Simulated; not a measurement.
Harmonic frequencies (cm⁻¹) at PBE0-D4/def2-TZVP from the program: 90, 104, 131, 179, 185, 218, 378, 438, 494, 513, 528, 597, 632, 644, 710, 725, 745, 773, 791, 821, 853, 932, 1001, 1103, 1126, 1264, 1437, 1443, 1461, 1926, 2229, 2261, 2542, 2548, 2630, 2639, 3048, 3127, 3151.

(1) Which molecule is it?
A. `[AlH2][SiH2][O][AlH][SiH3]`
B. `B[Si](B)(C)[SiH3]`
C. `O[SiH](S)[SiH2][SiH3]`
D. `[Cl][Al]1[CH2]C[SiH2]1`

Results:

(1) B.

Wall times of runs on species here: PBE0-D4/def2-TZVP vibrational analysis (4 runs), 1.9 to 5 min each. They ran on 4 threads of Intel Xeon 6975P-C or virtual AMD Turin (where recorded). Some shared hosts; development build.
